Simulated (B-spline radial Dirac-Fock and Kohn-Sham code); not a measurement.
**Es³⁸⁺: scattering cross sections and density moments**

System: the Es³⁸⁺ ion, configuration [Kr] 4d10 4f14 5s1.

Model: Dirac-Fock densities. Program: a radial B-spline solver.

- Sum of ⟨r⟩: 12.92 bohr
- Sum of ⟨r²⟩: 4.021 bohr²
- Sum of ⟨1/r⟩: 853.58 per bohr
- Langevin diamagnetic susceptibility: -3.18 × 10⁻⁶ cm³/mol
- Lamb shielding (α²/3)Σ⟨1/r⟩: 15150 ppm

Coherent scattering is the Thomson cross section weighted by f₀², without anomalous dispersion; incoherent scattering is Klein-Nishina weighted by S. The Lamb formula is the non-relativistic shielding expression. Electron correlation is left out. A dash stands where the photon energy is too low for the impulse approximation behind that column.

| hν (keV) | coherent (b) | incoherent (b) | incoherent per electron (b) |
| --- | --- | --- | --- |
| 1 | 2468 | – | – |
| 2 | 2444 | – | – |
| 8.0478 | 2048 | 2.557 | 0.0419 |
| 17.4793 | 1236 | 7.560 | 0.124 |
| 20 | 1074 | 8.765 | 0.144 |
| 50 | 331.9 | 17.82 | 0.292 |
| 200 | 34.46 | 21.35 | 0.350 |
| 500 | 6.545 | 16.76 | 0.275 |

Incoherent scattering overtakes coherent scattering between 200 and 500 keV.

Values without a named source are computed, but for edge energies of neutral atoms, which are taken from tables.
